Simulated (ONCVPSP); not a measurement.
Transferability test, ONCV potential for Cu

| Quantity | Value |
| --- | --- |
| Element | Cu (Z = 29) |
| Generator | ONCVPSP 4.0.1 |
| Type | optimised norm-conserving Vanderbilt (ONCV) |
| Functional | PBEsol |
| Relativity | scalar-relativistic |
| Frozen core | [Ne] |
| Valence charge | 19 |
| Reference configuration | 3s2 3p6 3d10 4s1 |
| Partial waves | 3s+4s: rc 1.45 bohr, ncon 3, nbas 8, qcut 7.7 1/bohr, 2 projectors; 3p: rc 0.95 bohr, ncon 5, nbas 9, qcut 15 1/bohr, 2 projectors, debl 3.8 Ha; 3d: rc 1.20 bohr, ncon 5, nbas 9, qcut 15.2 1/bohr, 2 projectors, debl 1.3 Ha |
| Local potential | polynomial inside 0.65 bohr (lpopt 4, dvloc0 3 Ha) |
| Core correction | Teter function fitted to the true core (icmod 2), fcfact 0.4 |

Energies are relative to the spin-unpolarised reference configuration 3s2 3p6 3d10 4s1; without spin polarisation the order of configurations can differ from experiment. Not all tests gave a result: 1 of 4 tests not solved or not reliable.

| valence configuration | charge | ΔE all-electron (eV) | error AE − PS (meV) |
| --- | --- | --- | --- |
| 3s2 3p6 3d10 4s0 | +1 | 8.106 | +2.4 |
| 3s2 3p6 3d9 4s0 | +2 | 29.419 | -0.7 |
| 3s2 3p6 3d9 4s1 4p1 | 0 | 6.865 | +3.8 |

Levels in the configuration 3s2 3p6 3d10 4s0:

```json
{"level": "3s", "all-electron (eV)": "-122.983", "pseudo (eV)": "-122.971"}
{"level": "3p", "all-electron (eV)": "-80.612", "pseudo (eV)": "-80.602"}
{"level": "3d", "all-electron (eV)": "-13.642", "pseudo (eV)": "-13.643"}
```

Cost: the ONCVPSP run behind this took 5 s of wall time on one thread (processor not recorded).
